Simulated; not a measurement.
All-electron atom: At II in [Hg] 6p4. All-electron calculation, scalar-relativistic Kohn-Sham, LDA (Slater exchange, Perdew-Wang correlation), spin-polarised, spherical densities, point nucleus; open shells are filled with parallel spins first (spin-orbit coupling, left out, can overturn this in heavy ions); hard spherical wall at 3 bohr. Program: a radial shooting solver on a logarithmic mesh with Libxc functionals.

Local quantities along the radius. ELF = 1/(1 + alpha^2) is the electron localisation function; alpha = (tau - tau_W)/tau_unif compares the Pauli kinetic energy density with that of the uniform gas (summed over spins). tau is taken from the large components.

r (bohr)	ELF	alpha
0.001526	0.999	0.02604
0.001734	0.999	0.02788
0.001986	0.999	0.03027
0.002276	0.999	0.03325
0.002607	0.999	0.03697
0.002987	0.998	0.04170
0.003422	0.998	0.04777
0.003921	0.997	0.05570
0.004492	0.996	0.06623
0.005147	0.994	0.08047
0.005897	0.990	0.1001
0.006756	0.984	0.1279
0.00774	0.973	0.1678
0.008867	0.951	0.2264
0.01016	0.911	0.3133
0.01164	0.836	0.4422
0.01333	0.717	0.6276
0.01516	0.576	0.8582
0.01736	0.437	1.134
0.01989	0.353	1.354
0.02279	0.336	1.405
0.02611	0.387	1.259
0.02992	0.493	1.015
0.03427	0.615	0.7917
0.03927	0.705	0.6467
0.04499	0.742	0.5895
0.05154	0.720	0.6242
0.05905	0.628	0.7690
0.06765	0.484	1.032
0.07751	0.370	1.306
0.0888	0.359	1.336
0.1017	0.460	1.083
0.1166	0.607	0.8039
0.1325	0.697	0.6593
0.1518	0.699	0.6557
0.1739	0.583	0.8464
0.1992	0.383	1.268
0.2282	0.292	1.557
0.2615	0.392	1.244
0.2996	0.590	0.8332
0.3432	0.704	0.6485
0.3932	0.705	0.6465
0.4505	0.605	0.8086
0.5161	0.431	1.149
0.5913	0.324	1.446
0.6775	0.384	1.268
0.7762	0.549	0.9055
0.8892	0.640	0.7506
1.019	0.600	0.8168
1.158	0.491	1.019
1.327	0.408	1.205
1.52	0.452	1.102
1.741	0.610	0.7998
1.995	0.750	0.5779
2.286	0.779	0.5321
2.619	0.585	0.8420

On this mesh the ELF has minima near r = 0.023, 0.089, 0.23, 0.59, 1.3 bohr, which separate the shells, and maxima near 0.045 (0.74), 0.15 (0.70), 0.39 (0.71), 0.89 (0.64), 2.3 (0.78).

The calculation behind this took 0.41 s (wall time) on one thread (processor not recorded).
